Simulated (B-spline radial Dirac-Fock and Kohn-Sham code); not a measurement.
**Photoabsorption cross section of Fm⁵⁺ by shell**

System: Fm⁵⁺, [Rn] 5f9.

These are calculated numbers from a radial B-spline solver; the model is a relativistic central-field model (Hartree-Slater potential of the initial state, Latter tail, multipole expansion of the photon field, Dirac-Fock thresholds).

Computed thresholds (eV): K 141996.1, L1 27662.5, L2 26718.9, L3 20944.5, M1 7293.9, M2 6864.1, M3 5494.2, M4 4833.5, M5 4573.2, N1 2037.4, N2 1838.0, N3 1462.9, N4 1150.1, N5 1083.4, N6 669.8, N7 651.9, O1 534.8, O2 450.7, O3 354.7, O4 229.0, O5 214.5, O6 77.21, O7 74.90, P1 132.7, P2 103.4, P3 84.59.

```
photon energy (eV)  total (b)  K (%)  L (%)  M (%)  N (%)  O (%)  P (%)
               137  7.286e+06      –      –      –      –   92.2    7.8
               460     910900      –      –      –      –   92.9    7.1
               761  4.346e+06      –      –      –   84.8   14.4    0.7
               844  3.937e+06      –      –      –   85.1   14.2    0.7
               911  3.530e+06      –      –      –   84.9   14.4    0.7
              1530  1.768e+06      –      –      –   86.3   13.1    0.7
              1760  1.331e+06      –      –      –   85.7   13.5    0.7
              1880  1.173e+06      –      –      –   85.6   13.6    0.8
              2790     507800      –      –      –   84.3   14.8    0.9
              3550     294500      –      –      –   83.4   15.5    1.1
              4180     201300      –      –      –   82.7   16.0    1.2
              4500     169100      –      –      –   82.4   16.3    1.3
              5630     358900      –      –   72.4   22.6    4.7    0.4
              9350     111600      –      –   74.2   20.6    4.7    0.5
             12300      55970      –      –   74.1   20.5    4.8    0.6
             14500      36850      –      –   74.0   20.5    4.9    0.6
             93900       1096      –   74.7   18.5    5.1    1.4    0.3
            124000      523.8      –   74.7   18.5    5.1    1.4    0.3
```

Run: 13 s of CPU time on 1 thread of AMD EPYC 7571 (shared host), peak memory 0.45 GiB.
